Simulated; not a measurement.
Reaction (ligand exchange at a B–N bond): `O=C=NB(Cl)Cl` + H₂Se → `ClB(Cl)[SeH]` + `N=C=O`

Program: an electronic-structure code. Geometries: PBE0-D4/def2-TZVP. ΔE: electronic, gas phase. CCSD(T)/CBS adds triple-zeta CCSD(T) − MP2 to the extrapolated MP2 energy (def2 sets, frozen cores). This one scheme is used for every species. DFT in def2-TZVPP. HSE06 is defined as in plane-wave codes. For Se outer-core shells are correlated without core-valence functions, which leaves a few kJ/mol of doubt a bond. Scalar relativity is left out up to krypton. Each species was taken in one conformer, which may not be the lowest.

(1) Is it downhill or uphill in electronic energy at CCSD(T)/CBS, and by how much? (Best estimate.)

(2) What do these levels give: r2SCAN-D4, PBE0-D4, HSE06-D4, ωB97M-V, B2PLYP, BLYP, r2SCAN0, CCSD/def2-TZVPP, HF/def2-QZVPP, MP2/def2-QZVPP, MP2/CBS(def2), CCSD/CBS(def2)? (An estimate is asked.)

Largest T1 diagnostic among the species: 0.018.

Results:

(1) The program gave: Uphill: ΔE = +29.6 kJ/mol.

(2) The calculation gave: r2SCAN-D4 33.7, PBE0-D4 32.7, HSE06-D4 32.6, ωB97M-V 37.7, B2PLYP 38.3, BLYP 40.0, r2SCAN0 35.9, CCSD/def2-TZVPP 37.1, HF/def2-QZVPP 55.5, MP2/def2-QZVPP 28.5, MP2/CBS(def2) 26.4, CCSD/CBS(def2) 32.8 kJ/mol.

At CCSD(T), def2-SVP lies +20.5 kJ/mol from the extrapolated value and def2-TZVPP +4.3 kJ/mol. From BLYP to BHLYP (50 % exact exchange), in def2-TZVPP and without D4, ΔE moves by +7.3 kJ/mol.

Wall times of runs on species here (3 to 6 atoms): PBE0-D4/def2-TZVPP single point (4 runs), 0.56 to 3.5 s each; PBE0-D4/def2-TZVP vibrational analysis (4 runs), 4.5 to 99 s each. They ran on 2 to 4 threads of AMD EPYC 7R13 or Arm Neoverse V2 (where recorded). Some hosts were shared, so the times are rough. The program was a development build.
